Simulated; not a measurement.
Species: neutral darmstadtium. Configuration: [Rn] 5f14 6d7 7s1 7d2 (a chosen configuration; the ground configuration is not known). All-electron calculation, scalar-relativistic Kohn-Sham, XLYP, spin-polarised, spherical densities, point nucleus; open shells are filled with parallel spins first (spin-orbit coupling, left out, can overturn this in heavy ions). Program: a radial shooting solver on a logarithmic mesh with Libxc functionals.

Unscreened Slater integrals over Kohn-Sham orbitals (hartree). They are taken over the spin-up orbitals.

integral       value
F0(7d,7d)    0.12763
F2(7d,7d)   0.068259
F4(7d,7d)   0.045193
F0(7d,6d)    0.16505
F2(7d,6d)   0.024608
F4(7d,6d)  0.0089939
G0(7d,6d)  0.0043934
G2(7d,6d)  0.0055730
G4(7d,6d)  0.0045442
F0(7d,7s)    0.16249
G2(7d,7s)  0.0070154
F0(7d,6p)    0.16751
F2(7d,6p)   0.016417
G1(7d,6p)  0.0081712
G3(7d,6p)  0.0055633
F0(6d,6d)    0.51335
F2(6d,6d)    0.27375
F4(6d,6d)    0.18334
F0(6d,7s)    0.42787
G2(6d,7s)    0.15505
F0(6d,6p)    0.59095
F2(6d,6p)    0.28868
G1(6d,6p)    0.32197
G3(6d,6p)    0.20290
F0(7s,7s)    0.38340
F0(7s,6p)    0.46231
G1(7s,6p)   0.056757
F0(6p,6p)    0.73453
F2(6p,6p)    0.40291

Derived for the open shells (J is the average intra-shell exchange parameter used in DFT+U). 6d: Racah B = F2/49 - 5 F4/441 = 0.003508 hartree, C = 35 F4/441 = 0.01455 hartree, C/B = 4.15, F4/F2 = 0.670, J = (F2 + F4)/14 = 0.03265 hartree. 7d: Racah B = F2/49 - 5 F4/441 = 0.0008807 hartree, C = 35 F4/441 = 0.003587 hartree, C/B = 4.07, F4/F2 = 0.662, J = (F2 + F4)/14 = 0.008104 hartree.

Cost: the run behind this took 0.49 s of wall time on one thread (processor not recorded).
